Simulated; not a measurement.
All-electron atom: Md4+ in [Rn] 5f11.

Calculated with a radial shooting solver on a logarithmic mesh with Libxc functionals: scalar-relativistic Kohn-Sham, PBE, spin-polarised, spherical densities, finite nucleus; open shells are filled with parallel spins first (spin-orbit coupling, left out, can overturn this in heavy ions); Fermi nuclear charge, rms radius 5.89 fm (estimated from 0.836 A^(1/3) + 0.57 fm).

Energy parts (hartree):
| part | energy |
|---|---|
| total | -35605.0926 |
| kinetic | 43747.1478 |
| electron-nucleus | -91698.5431 |
| Hartree | 12905.4833 |
| exchange-correlation | -559.1806 |

Orbitals (lengths in bohr, moments of r in powers of bohr; r(90%) holds 90 % of the orbital's charge):
[
 {"orbital": "1s up", "occ.": "1", "eigenvalue (hartree)": "-5374.925", "r(90%)": "0.0221"},
 {"orbital": "1s down", "occ.": "1", "eigenvalue (hartree)": "-5374.925", "r(90%)": "0.0221"},
 {"orbital": "2s up", "occ.": "1", "eigenvalue (hartree)": "-1044.395", "r(90%)": "0.0777"},
 {"orbital": "2s down", "occ.": "1", "eigenvalue (hartree)": "-1044.394", "r(90%)": "0.0777"},
 {"orbital": "2p up", "occ.": "3", "eigenvalue (hartree)": "-835.9367", "r(90%)": "0.0779"},
 {"orbital": "2p down", "occ.": "3", "eigenvalue (hartree)": "-835.9360", "r(90%)": "0.0779"},
 {"orbital": "3s up", "occ.": "1", "eigenvalue (hartree)": "-272.6363", "r(90%)": "0.189"},
 {"orbital": "3s down", "occ.": "1", "eigenvalue (hartree)": "-272.6185", "r(90%)": "0.189"},
 {"orbital": "3p up", "occ.": "3", "eigenvalue (hartree)": "-215.9696", "r(90%)": "0.202"},
 {"orbital": "3p down", "occ.": "3", "eigenvalue (hartree)": "-215.9505", "r(90%)": "0.202"},
 {"orbital": "3d up", "occ.": "5", "eigenvalue (hartree)": "-173.7095", "r(90%)": "0.190"},
 {"orbital": "3d down", "occ.": "5", "eigenvalue (hartree)": "-173.6944", "r(90%)": "0.190"},
 {"orbital": "4s up", "occ.": "1", "eigenvalue (hartree)": "-74.36092", "r(90%)": "0.393"},
 {"orbital": "4s down", "occ.": "1", "eigenvalue (hartree)": "-74.34974", "r(90%)": "0.393"},
 {"orbital": "4p up", "occ.": "3", "eigenvalue (hartree)": "-55.92147", "r(90%)": "0.433"},
 {"orbital": "4p down", "occ.": "3", "eigenvalue (hartree)": "-55.91233", "r(90%)": "0.433"},
 {"orbital": "4d up", "occ.": "5", "eigenvalue (hartree)": "-39.81716", "r(90%)": "0.457"},
 {"orbital": "4d down", "occ.": "5", "eigenvalue (hartree)": "-39.80680", "r(90%)": "0.457"},
 {"orbital": "4f up", "occ.": "7", "eigenvalue (hartree)": "-23.64044", "r(90%)": "0.459"},
 {"orbital": "4f down", "occ.": "7", "eigenvalue (hartree)": "-23.62362", "r(90%)": "0.459"},
 {"orbital": "5s up", "occ.": "1", "eigenvalue (hartree)": "-18.53873", "r(90%)": "0.783"},
 {"orbital": "5s down", "occ.": "1", "eigenvalue (hartree)": "-18.48687", "r(90%)": "0.782"},
 {"orbital": "5p up", "occ.": "3", "eigenvalue (hartree)": "-12.60685", "r(90%)": "0.896"},
 {"orbital": "5p down", "occ.": "3", "eigenvalue (hartree)": "-12.54142", "r(90%)": "0.895"},
 {"orbital": "5d up", "occ.": "5", "eigenvalue (hartree)": "-7.05620", "r(90%)": "1.05"},
 {"orbital": "5d down", "occ.": "5", "eigenvalue (hartree)": "-6.98205", "r(90%)": "1.05"},
 {"orbital": "5f up", "occ.": "7", "eigenvalue (hartree)": "-1.97306", "r(90%)": "1.55"},
 {"orbital": "5f down", "occ.": "4", "eigenvalue (hartree)": "-1.90216", "r(90%)": "1.57"},
 {"orbital": "6s up", "occ.": "1", "eigenvalue (hartree)": "-3.98877", "r(90%)": "1.69"},
 {"orbital": "6s down", "occ.": "1", "eigenvalue (hartree)": "-3.92880", "r(90%)": "1.70"},
 {"orbital": "6p up", "occ.": "3", "eigenvalue (hartree)": "-2.53987", "r(90%)": "2.11"},
 {"orbital": "6p down", "occ.": "3", "eigenvalue (hartree)": "-2.49839", "r(90%)": "2.13"}
]

The highest occupied level is 5f down at -51.761 eV. Summed over all electrons, <r^2> = 44.07 bohr^2, which gives a Langevin (diamagnetic) susceptibility term of -34.9 x 10^-6 cm^3/mol. For comparison, the ionisation energy in NIST's Atomic Spectra Database is 54 eV (theoretical). In exact Kohn-Sham theory the highest level is minus the ionisation energy, but local and semilocal functionals leave it too shallow, through self-interaction and a potential that decays too fast; potentials with the right tail come closer. The electron density at the nucleus is 1.496e+07 e/bohr^3 (large components only). The spin density at the nucleus is -11.47 e/bohr^3 (1s 0.03, 2s -2.69, 3s -19.16, 4s 17.97, 5s -58.54, 6s 50.92). The density falls to 0.001 e/bohr^3 at r = 3.13 bohr. Spin moment in Bohr magnetons: 3.

Time and hardware: the calculation behind this took 0.26 s (wall time) on one thread (processor not recorded).
